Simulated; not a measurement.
Molecular dynamics of C

input.yaml

```yaml
crystal:
  lattice:
    - [7.398, 0.0, 0.0]
    - [-3.699, 6.406856, 0.0]
    - [0.0, 0.0, 12.0]
  atoms:
    - { symbol: C, position: [0.0, 0.0, 0.08333333] }
    - { symbol: C, position: [0.22222222, 0.11111111, 0.08333333] }
    - { symbol: C, position: [0.0, 0.33333333, 0.08333333] }
    - { symbol: C, position: [0.22222222, 0.44444444, 0.08333333] }
    - { symbol: C, position: [0.0, 0.66666666, 0.08333333] }
    - { symbol: C, position: [0.22222222, 0.77777777, 0.08333333] }
    - { symbol: C, position: [0.33333333, 0.0, 0.08333333] }
    - { symbol: C, position: [0.55555556, 0.11111111, 0.08333333] }
    - { symbol: C, position: [0.33333333, 0.33333333, 0.08333333] }
    - { symbol: C, position: [0.55555556, 0.44444444, 0.08333333] }
    - { symbol: C, position: [0.33333333, 0.66666666, 0.08333333] }
    - { symbol: C, position: [0.55555555, 0.77777777, 0.08333333] }
    - { symbol: C, position: [0.66666667, 0.0, 0.08333333] }
    - { symbol: C, position: [0.88888889, 0.11111111, 0.08333333] }
    - { symbol: C, position: [0.66666667, 0.33333333, 0.08333333] }
    - { symbol: C, position: [0.88888889, 0.44444444, 0.08333333] }
    - { symbol: C, position: [0.66666667, 0.66666666, 0.08333333] }
    - { symbol: C, position: [0.88888889, 0.77777777, 0.08333333] }
basis:
  ecutwfc: 420.0
kpoints:
  mp_grid: { grid: [2, 2, 1] }
hamiltonian:
  xc: pbe
  pseudopotentials: { kind: paw, paw: { folder: soft_1 } }
scf:
  occupations: { method: fermi_dirac, width: 0.02 }
  lower_state_search: "off"
md:
  timestep: 1.5
  n_steps: 150
  ensemble: nvt_langevin
  temperature: 500.0
  initial_velocities: maxwell_boltzmann
  seed: 132903
  friction: 0.02
```

Run as:

```bash
$ dft run input.yaml --threads 1 --pin off --max-ram 3072MiB --backend cpu --events-out ev --progress --plain --runs-dir out
```

It starts from a relaxed structure.

Output, in part (step lines):

```
md step     0: t =     0.00 fs  T =   472.2 K  F+E_penalty+E_count = -4516.48106852 eV  E_kin = 1.098710 eV  (14 SCF iters)
md step     1: t =     1.50 fs  T =   459.7 K  F+E_penalty+E_count = -4516.41102896 eV  E_kin = 1.069640 eV  (12 SCF iters)
md step     2: t =     3.00 fs  T =   418.4 K  F+E_penalty+E_count = -4516.18285573 eV  E_kin = 0.973473 eV  (9 SCF iters)
md step     3: t =     4.50 fs  T =   338.8 K  F+E_penalty+E_count = -4515.86867622 eV  E_kin = 0.788344 eV  (8 SCF iters)
md step     4: t =     6.00 fs  T =   254.0 K  F+E_penalty+E_count = -4515.61690540 eV  E_kin = 0.590939 eV  (8 SCF iters)
md step     5: t =     7.50 fs  T =   202.0 K  F+E_penalty+E_count = -4515.53712496 eV  E_kin = 0.469974 eV  (7 SCF iters)
md step     6: t =     9.00 fs  T =   242.0 K  F+E_penalty+E_count = -4515.62489603 eV  E_kin = 0.563051 eV  (6 SCF iters)
md step     7: t =    10.50 fs  T =   289.4 K  F+E_penalty+E_count = -4515.77566775 eV  E_kin = 0.673310 eV  (7 SCF iters)
[... lines left out ...]
md step   150: t =   225.00 fs  T =   555.7 K  F+E_penalty+E_count = -4515.23792331 eV  E_kin = 1.292893 eV  (12 SCF iters)
```

The steps, from the saved trajectory:

| time (fs) | T (K) | potential energy less start (eV) |
| --- | --- | --- |
| 0.0 | 472 | 0.000 |
| 7.5 | 202 | 0.944 |
| 15.0 | 306 | 0.699 |
| 22.5 | 312 | 0.748 |
| 30.0 | 366 | 0.804 |
| 37.5 | 310 | 0.806 |
| 45.0 | 372 | 0.687 |
| 52.5 | 329 | 1.010 |
| 60.0 | 447 | 0.807 |
| 67.5 | 428 | 0.811 |
| 75.0 | 330 | 1.050 |
| 82.5 | 473 | 0.894 |
| 90.0 | 438 | 1.028 |
| 97.5 | 362 | 0.947 |
| 105.0 | 413 | 0.784 |
| 112.5 | 507 | 0.714 |
| 120.0 | 326 | 1.067 |
| 127.5 | 489 | 0.649 |
| 135.0 | 491 | 0.794 |
| 142.5 | 501 | 0.947 |
| 150.0 | 364 | 1.021 |
| 157.5 | 421 | 0.859 |
| 165.0 | 452 | 0.838 |
| 172.5 | 365 | 0.971 |
| 180.0 | 415 | 0.827 |
| 187.5 | 368 | 1.016 |
| 195.0 | 477 | 1.068 |
| 202.5 | 532 | 1.093 |
| 210.0 | 501 | 1.032 |
| 217.5 | 493 | 1.318 |
| 225.0 | 556 | 1.243 |

All steps were run. A run of 0.23 ps of so small a system gives no equilibrium averages. Limits of this set-up: coarse k mesh, slab without dipole correction.

Mean squared displacements from the first frame to the last, about the centre of mass: C 0.01 Å².

Last frame:

```xyz
18
Lattice="7.3980 0.0000 0.0000 -3.6990 6.4069 0.0000 0.0000 0.0000 12.0000" Properties=species:S:1:pos:R:3
C -0.048 0.036 1.121
C 1.227 0.695 1.192
C -1.277 2.222 1.304
C -0.044 2.830 1.240
C -2.515 4.351 1.141
C -1.255 4.967 1.041
C 2.477 0.013 1.102
C 3.612 0.763 1.181
C 1.153 2.112 1.126
C 2.319 2.928 1.064
C -0.050 4.307 1.220
C 1.153 5.088 1.185
C 4.907 0.091 1.367
C 6.127 0.736 1.201
C 3.584 2.216 1.125
C 4.821 2.872 1.242
C 2.363 4.371 1.149
C 3.602 5.051 1.127
```

Run time: 21 min on 1 thread of Intel(R) Xeon(R) Platinum 8259CL CPU @ 2.50GHz (Skylake/Cascade Lake), with other jobs on the host, peak memory 0.77 GiB.
